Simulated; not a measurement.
Input:

Input:
```yaml
crystal:
  periodic: [false, false, false]
  atoms:
    - {symbol: Sn, position_ang: [-0.00000000, -0.00000000, -0.28454779]}
    - {symbol: O, position_ang: [0.00000000, 0.00000000, 1.77842369]}
basis:
  gaussian:
    orbitals: def2-TZVPD
hamiltonian:
  xc: {name: B3LYP}
total_charge: 1
magnetization: {spin_polarized: true, initial_magnetization: 1}
```

Task: What final total energy does it print?

Result: -289.27672 Eh (B3LYP/def2-TZVPD). The basis has 96 functions.
